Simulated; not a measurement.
Trial structure: H6NSi2 (intended: SMILES [SiH2]N[SiH3]), flat 2D drawing taken as the geometry.

```xyz
9

Si    -1.6639    -0.1754     0.0000
N     -0.1822     0.7203     0.0000
Si     1.3343    -0.1150     0.0000
H     -2.9403     0.5277     0.0000
H     -1.6346    -1.6320     0.0000
H     -0.2025     1.7292     0.0000
H      2.6211    -0.8238     0.0000
H      2.0393     1.1648     0.0000
H      0.6289    -1.3958     0.0000
```
Charge 0, spin multiplicity 2.

The numbers are results of B3LYP (VWN5)/def2-TZVP, unrestricted, not measurements.

After 9 energy evaluations the energy has fallen by 5.59 kcal/mol and the intended bonds are there. The end point (Cs): saddle of order 2, 893i, 716i cm⁻¹. The lowest imaginary mode moves mainly H7, H9, H8. The symmetry of the start probably held the run here.
Pushed off the saddle, the structure relaxes by a further 66.5 kcal/mol and now the bonds are those of the previous point (now against before: N–Si 1.74 against 1.71/1.78 Å; sorted bond angles differing by up to 68°, as the flattened SiH3 group becomes tetrahedral). The end point (C1): minimum.

Final geometry:
Bond lengths (Å): Si1–N2 1.738, Si1–H4 1.492, Si1–H5 1.489, N2–Si3 1.738, N2–H6 1.013, Si3–H7 1.484, Si3–H8 1.484, Si3–H9 1.479; angles (°): N2–Si1–H4 108.4, N2–Si1–H5 107.8, H4–Si1–H5 110.4, Si1–N2–Si3 129.5, Si1–N2–H6 114.4, Si3–N2–H6 115.6, N2–Si3–H7 111.1, N2–Si3–H8 111.7, N2–Si3–H9 107.3, H7–Si3–H8 107.5, H7–Si3–H9 109.6, H8–Si3–H9 109.5.

At the end point <S²> = 0.75. Bonds are judged by distance (1.2 times the sum of covalent radii, 1.32 for bridging hydrogen, 1.5 where pieces are held stiffly; atoms across a flat four-ring of two O, N, S or halogen bridges, and doubly bridged s-block atoms, are not joined).
